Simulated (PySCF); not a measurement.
Precursor series Ti CH3-SH. Isolated molecules, 0 K electronic values unless said otherwise. One relaxed conformer stands for each flexible species; it need not be the lowest.

The charge on the central atom (Mulliken) from two functionals at the same geometries (BP86-D3(BJ)/def2-SVP), both in PySCF: PBE-D3(BJ)/def2-TZVP and B3LYP-D3(BJ)/def2-TZVP. B3LYP has the VWN-RPA correlation part, as in Gaussian. 

```tsv
species	B3LYP-D3(BJ)/def2-TZVP (e)
0 of 4 CH3 replaced by SH	1.25
1 of 4 CH3 replaced by SH	1.07
2 of 4 CH3 replaced by SH	0.97
3 of 4 CH3 replaced by SH	0.85
4 of 4 CH3 replaced by SH ([Ti(SH)4])	0.76
```

Task: What does PBE-D3(BJ)/def2-TZVP give for each?

Result: 
- 0 of 4 CH3 replaced by SH: 1.18
- 1 of 4 CH3 replaced by SH: 0.99
- 2 of 4 CH3 replaced by SH: 0.88
- 3 of 4 CH3 replaced by SH: 0.74
- 4 of 4 CH3 replaced by SH ([Ti(SH)4]): 0.63
Over these rows, drawn at random from the members with no instability flagged (it was tested for open shells, ions and some series alone), PBE minus B3LYP-D3(BJ): mean -0.10 e, from -0.13 e to -0.07 e.
